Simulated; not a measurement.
`C[SiH](N)C=N` → `CC=N` + `N[SiH]`  (silylene formation by 1,1-elimination)

Isolated molecules relaxed with PBE0-D4/def2-TZVP; ΔE leaves out vibrations. CCSD(T)/CBS adds triple-zeta CCSD(T) − MP2 to the extrapolated MP2 energy (def2 sets, frozen cores). This one scheme is used for every species. Functionals use def2-TZVPP. B3LYP here is the variant with VWN-RPA as its local correlation; programs differ in this. HSE06 is defined as in plane-wave codes. One conformer a species, not always the lowest.

`C[SiH](N)C=N`:

```xyz
13

C     0.374   -0.006    1.729
Si    0.042   -0.575   -0.016
N     1.285    0.010   -1.051
C    -1.591    0.146   -0.645
N    -1.667    1.035   -1.550
H    -0.457   -0.278    2.384
H     0.486    1.080    1.766
H     1.281   -0.464    2.131
H    -0.080   -2.063   -0.063
H     1.507   -0.445   -1.921
H     2.089    0.479   -0.669
H    -2.547   -0.195   -0.224
H    -0.722    1.276   -1.871
```

`CC=N`:

Z-matrix (Å, degrees):
```
C
C 1 1.493
H 1 1.092 2 111.6
H 1 1.094 2 110.3 3 -121.2
H 1 1.094 2 110.3 3 121.2
N 2 1.263 1 127.9 3 0.0
H 2 1.095 1 115.5 3 -180.0
H 6 1.023 2 110.6 1 0.0
```

`N[SiH]`:

```xyz
5

N    -0.440   -0.349   -0.047
Si    1.053    0.197   -0.668
H    -0.905   -0.003    0.777
H    -0.962   -1.086   -0.495
H     1.254    1.242    0.433
```

```tsv
level	ΔE (kJ/mol)	difference from CCSD(T)/CBS
LDA (SPW92)	187.5	11.4
PBE-D4	168.4	-7.7
revPBE-D4	166.9	-9.2
BLYP-D4	154.4	-21.7
B97M-V	167.1	-9.0
PBE0-D4	180.6	4.5
B3LYP-D4	166.5	-9.6
r2SCANh-D4	188.5	12.4
r2SCAN0-D4	191.2	15.1
HSE06-D4	180.1	4.0
BHLYP-D4	179.0	2.9
CAM-B3LYP-D4	173.6	-2.5
ωB97X-V	181.7	5.6
ωB97M-V	170.3	-5.8
B2PLYP	163.4	-12.7
PBE-QIDH	186.5	10.4
PBE	157.3	-18.8
BLYP	132.1	-44.0
r2SCAN	183.4	7.3
PBE0	170.9	-5.2
B3LYP	149.0	-27.1
r2SCANh	185.1	9.0
r2SCAN0	187.5	11.4
HSE06	170.9	-5.2
CAM-B3LYP	163.5	-12.6
RPA@PBE/def2-TZVPP	151.5	-24.6
HF/def2-SVP	145.3	-30.8
MP2/def2-SVP	160.7	-15.4
CCSD/def2-SVP	140.8	-35.3
CCSD(T)/def2-SVP	141.6	-34.5
HF/def2-TZVPP	154.5	-21.6
MP2/def2-TZVPP	185.0	8.9
SCS-MP2/def2-TZVPP	172.8	-3.3
CCSD/def2-TZVPP	165.9	-10.2
CCSD(T)/def2-TZVPP	168.7	-7.4
MP2/def2-QZVPP	189.4	13.3
SCS-MP2/def2-QZVPP	177.6	1.5
HF/CBS(def2)	154.9	-21.2
MP2/CBS(def2)	192.4	16.3
CCSD/CBS(def2)	173.4	-2.7
CCSD(T)/CBS	176.1	0
```

What do rigid-rotor, harmonic-oscillator terms from PBE0-D4/def2-TZVP frequencies (298.15 K, 1 bar) make of the CCSD(T)/CBS value? (Best estimate.)

The program gave: ΔZPE = -2.3 kJ/mol, ΔH = +174.1 kJ/mol, ΔS = 146 J/(mol·K), ΔG = +130.4 kJ/mol.

Largest T1 diagnostic among the species: 0.015.

From r2SCAN to r2SCAN0 (25 % exact exchange), in def2-TZVPP and without D4, ΔE moves by +4.1 kJ/mol. The D4 term adds +17.4 kJ/mol with B3LYP and +9.7 kJ/mol with PBE0; it sums over pairs of atoms, weighted by their polarisabilities, and B3LYP, whose exchange is more repulsive, gets the larger term. At CCSD(T), def2-SVP lies −34.5 kJ/mol from the extrapolated value and def2-TZVPP −7.4 kJ/mol.

CCSD(T)/CBS has its own doubt, a few kJ/mol and more with outer-core shells, so smaller differences from it don't rank the levels.

Wall times of runs on species here (5 to 13 atoms): CCSD(T)/def2-SVP single point (3 runs), 0.61 to 6 s each on 2 to 4 threads; PBE-D4/def2-TZVPP single point (3 runs), 1 to 2.5 s each on 2 to 4 threads; CAM-B3LYP-D4/def2-TZVPP single point (3 runs), 1.2 to 3.4 s each on 2 to 4 threads; B97M-V/def2-TZVPP single point (3 runs), 2.2 to 8.5 s each on 2 to 4 threads; MP2/def2-QZVPP single point (2 runs), 6.5 to 32 s each on 2 to 4 threads; CCSD(T)/def2-QZVPP single point, 30 s on 2 threads. They ran on AMD EPYC 7R13 or Arm Neoverse V2 (where recorded). Some hosts were shared with other jobs. The program was a development build.
